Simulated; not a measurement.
All-electron atom: Pt4+ in [Xe] 4f14 5d6.

All-electron calculation, Dirac Kohn-Sham, OLYP, spin-unpolarised, spherical densities, finite nucleus; open shells fill j = l - 1/2 first; Fermi nuclear charge, rms radius 5.427 fm. Program: a radial shooting solver on a logarithmic mesh with Libxc functionals.

Energy parts (Ry):
| part | energy |
|---|---|
| total | -36891.1319 |
| kinetic | 42180.9088 |
| electron-nucleus | -92457.3567 |
| Hartree | 14109.7802 |
| exchange-correlation | -724.4642 |

Orbitals (lengths in bohr, moments of r in powers of bohr):
orbital	occ.	eigenvalue (Ry)	<r^2>	<r^4>
1s1/2	2	-5756.184	0.0004064	4.526e-07
2s1/2	2	-1014.139	0.006146	0.00006622
2p1/2	2	-972.4908	0.004356	0.00003944
2p3/2	4	-845.4537	0.005546	0.00006031
3s1/2	2	-241.1619	0.03995	0.002414
3p1/2	2	-222.4046	0.03645	0.002109
3p3/2	4	-194.4663	0.04290	0.002885
3d3/2	4	-163.1595	0.03295	0.001920
3d5/2	6	-157.1286	0.03471	0.002111
4s1/2	2	-54.78142	0.1945	0.05474
4p1/2	2	-46.81060	0.1987	0.05866
4p3/2	4	-40.14649	0.2319	0.07975
4d3/2	4	-27.06952	0.2462	0.09655
4d5/2	6	-25.82792	0.2581	0.1061
4f5/2	6	-9.09435	0.3169	0.2083
4f7/2	8	-8.83844	0.3259	0.2208
5s1/2	2	-11.18989	1.004	1.455
5p1/2	2	-8.61771	1.172	2.038
5p3/2	4	-7.47914	1.387	2.855
5d3/2	4	-3.94435	2.264	8.341
5d5/2	2	-3.81150	2.390	9.301

The highest occupied level is 5d5/2 at -51.858 eV. The density falls to 0.001 e/bohr^3 at r = 3.14 bohr. The electron density at the nucleus is 1.975e+06 e/bohr^3. For comparison, the ionisation energy in NIST's Atomic Spectra Database is 56 eV (theoretical). In exact Kohn-Sham theory the highest level is minus the ionisation energy, but local and semilocal functionals leave it too shallow, through self-interaction and a potential that decays too fast; potentials with the right tail come closer. Summed over all electrons, <r^2> = 33.20 bohr^2, which gives a Langevin (diamagnetic) susceptibility term of -26.3 x 10^-6 cm^3/mol.

Beside tabulated values, note that spin-unpolarised runs miss the spin-polarisation part of the exchange energy of open shells.

Cost: the calculation behind this took 0.21 s of wall time on one thread (processor not recorded).
